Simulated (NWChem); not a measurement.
System: CH₇BO; SMILES of its parts BC.O

```xyz
10

B      0.7176     0.1568     0.0251
H      1.3983    -0.0621    -0.9468
H      1.2765    -0.0221     1.0862
C     -0.3093     1.3740    -0.0523
H     -1.0166     1.4233     0.7903
H     -0.8935     1.3965    -0.9817
H      0.2624     2.3128    -0.0173
O     -0.3247    -1.2872    -0.0369
H     -0.8770    -1.2636     0.7642
H      0.2743    -2.0462     0.0703
```
Atoms are numbered in this order, from 1.

The geometry was optimised at B3LYP/6-31G* (spherical d).

Q: Give the principal values of the shielding tensors (ppm) of B1, C4, O8 from PBE0/pcSseg-1, GIAO (NWChem), with their diamagnetic and paramagnetic parts as GIAO splits them.

A: 
| atom | σ11 | σ22 | σ33 | isotropic | diamagnetic | paramagnetic |
|---|---|---|---|---|---|---|
| B1 | 50.3 | 73.0 | 134.8 | 86.0 | 190.3 | -104.3 |
| C4 | 167.6 | 183.3 | 190.4 | 180.4 | 250.8 | -70.4 |
| O8 | 256.7 | 284.5 | 340.8 | 294.0 | 384.8 | -90.8 |
